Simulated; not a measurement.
Results at the PBE0-D4/def2-TZVP geometry: LUMO energy (PBE/def2-TZVPP) -0.66 eV; HOMO energy (B3LYP/def2-TZVPP) -8.40 eV; HOMO–LUMO gap (PBE0/def2-TZVPP) 8.84 eV.

Each molecule was computed in one conformer, which needn't be the lowest.

(1) Which molecule gave them?
A. `O[SiH2]/C=C\[SiH2]O`
B. `CN([SiH2]O)[SiH](F)F`
C. `O[Si](O)(F)C[SiH2]Cl`
D. `O[SiH2]C[Si](O)(F)F`

Results:

(1) D. The others give `CN([SiH2]O)[SiH](F)F`: -0.61, -7.71, 8.19; `O[Si](O)(F)C[SiH2]Cl`: -0.78, -8.76, 9.11; `O[SiH2]/C=C\[SiH2]O`: -2.21, -7.75, 6.67.

B3LYP here is the variant with VWN-RPA as its local correlation; programs differ in this.

Wall-clock times of runs on species here: PBE0-D4/def2-TZVP relaxation (4 runs), 39 s to 2.4 min each. They ran on one NVIDIA H100 GPU, with 2 threads of AMD EPYC 7R13. Shared hosts and GPUs; development build.
